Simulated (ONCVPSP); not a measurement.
Plane-wave convergence, ONCV potential for polonium (Po)

| Quantity | Value |
| --- | --- |
| Element | Po |
| Generator | ONCVPSP 4.0.1 |
| Type | optimised norm-conserving Vanderbilt (ONCV) |
| Functional | PBE |
| Relativity | scalar-relativistic |
| Frozen core | [Xe] 4f14 5d10 |
| Valence charge | 6 |
| Reference configuration | 6s2 6p3 (charge +1) |
| Partial waves | 6s: rc 1.60 bohr, ncon 3, nbas 6, qcut 3.4 1/bohr, 2 projectors, debl 3.1 Ha; 6p: rc 1.90 bohr, ncon 3, nbas 7, qcut 5 1/bohr, 1 projector |
| Local potential | polynomial inside 1.05 bohr (lpopt 5, dvloc0 0 Ha) |
| Core correction | none |

Q: For each optimised wave give the share of its norm inside rc, the residual kinetic energy above qcut (Ha) and the cutoffs (Ha) for errors of 10, 1, 0.1 and 0.01 mHa per electron.

A:

```csv
wave,norm inside rc,residual KE,10 mHa,1 mHa,0.1 mHa,0.01 mHa
6s,0.263,7.2e-03,5.4,13.3,28.1,66.7
s projector 2,0.076,6.0e-02,13.0,48.7,79.6,not reached
6p,0.207,5.8e-05,4.3,6.8,9.4,50.8
```

The occupied waves need 13 Ha and 28 Ha for 1 and 0.1 mHa. Note: ghosts flagged at negative energy: s at -229.6 eV, p at -194.3 eV; GHOST(+) flagged for s at 126.4 eV. A true bound ghost makes a file unfit for plane-wave use. 2 of 4 tests not solved or not reliable.

Timing: the ONCVPSP run behind this needed 2.5 s (wall time) on one thread (processor not recorded).
